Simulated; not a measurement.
Input (wB97X-V/def2-TZVPD):

Input:
```yaml
crystal:
  periodic: [false, false, false]
  atoms:
    - {symbol: Mg, position_ang: [-0.68723302, -0.39657879, -0.55185533]}
    - {symbol: C, position_ang: [0.82702117, 0.47724577, 0.66410668]}
    - {symbol: H, position_ang: [1.35091169, -0.29807269, 1.22862997]}
    - {symbol: H, position_ang: [0.38288599, 1.18534381, 1.36810077]}
    - {symbol: H, position_ang: [1.55087151, 1.00819971, 0.04089311]}
basis:
  gaussian:
    orbitals: def2-TZVPD
hamiltonian:
  xc: {name: wB97X-V}
magnetization: {spin_polarized: true, initial_magnetization: 1}
output: {forces: true}
```

End of the output:

```
WARN dft: RAYON_NUM_THREADS=1 ignored (pool sized by the plan → 1); use --threads N
Functional definition: wB97X-V
integrals: 0.04 GiB planned
635 factors; their error is unknown
integrals: 0.07 GiB planned
276 factors; integrals over basis functions are off by at most 2.6e-5 eV
mean field: 0.49 GiB planned
mean field evaluation 1: about -6523.9000 eV, gradient 2.9e1 eV
mean field evaluation 2: about -6524.9654 eV, gradient 2.5e1 eV
mean field evaluation 4: about -6528.1925 eV, gradient 6.0e-1 eV
mean field evaluation 8: about -6528.2176 eV, gradient 6.3e-2 eV
mean field evaluation 16: about -6528.2320 eV, gradient 1.2e-4 eV
mean field -6528.23201992 eV, -239.9081017375 hartree, gradient 3.3e-5 eV, S^2 0.755933; 0 other end points of the search recorded, 0 dependent functions left out
the calculation of the forces begins
reference -6528.23202021 eV, -239.9081017483 hartree; 11, 10 occupied and 88, 89 virtual orbitals, 635 factors
Total energy: -6528.23202021 eV, -239.9081017483 hartree
Atom 0 at    -0.687233    -0.396579    -0.551855 Å, force     0.087849     0.050664     0.070548 eV/Å
Atom 1 at     0.827021     0.477246     0.664107 Å, force    -0.249023    -0.143639    -0.199977 eV/Å
Atom 2 at     1.350912    -0.298073     1.228630 Å, force     0.068621    -0.023209     0.063487 eV/Å
Atom 3 at     0.382886     1.185344     1.368101 Å, force     0.012243     0.063253     0.071645 eV/Å
Atom 4 at     1.550872     1.008200     0.040893 Å, force     0.080310     0.052930    -0.005702 eV/Å
Dipole moment:    -0.131351    -0.075798    -0.105476 e Å
```
